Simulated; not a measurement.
Family: cubic cages (RGeO1.5)8. Gas-phase values, no solvent. Each species was relaxed from one start; no search for lower structures was made at this level. Multiplicities of some members were assumed. All members: neutral, multiplicity 1. Level: PBE0-D3(BJ)/def2-SVP // PBE-D3(BJ)/def2-SVP, beside PBE-D3(BJ)/def2-SVP at the same geometries.  Orbital energies are measured against the vacuum level.

```tsv
species	HOMO, PBE (eV)	HOMO, PBE0-D3(BJ) (eV)
(FGeO1.5)8 cube	-8.71	-10.71
(CF3GeO1.5)8 cube	-8.02	-9.95
(OHGeO1.5)8 cube	-7.41	-9.31
(HGeO1.5)8 cube	-6.95	-8.73
(OCH3GeO1.5)8 cube	-6.67	-8.38
(SiH3GeO1.5)8 cube	-6.54	withheld
(CH2=CHGeO1.5)8 cube	-6.53	-7.94
(C2H5GeO1.5)8 cube	-6.23	-8.02
```

**Question.** Fit y = a + b·x, y being the HOMO at the first level, to the 7 complete rows by least squares, with x = the PBE value in eV. Give a, b and the rms residual, and predict the withheld value.

**Answer.** Means of the 7 rows: x̄ = -7.2171, ȳ = -9.0057 eV. Σ(x − x̄)² = 4.7277 and Σ(x − x̄)(y − ȳ) = 5.4824, so b = 1.160 and a = ȳ − b·x̄ = -0.634 eV. The rms residual is 0.123 eV. At x = -6.54 the line gives -8.22 eV. The run for (SiH3GeO1.5)8 cube gave -8.04 eV, so the line is off by 0.18 eV, within twice the rms residual.

Codes: unnamed code.
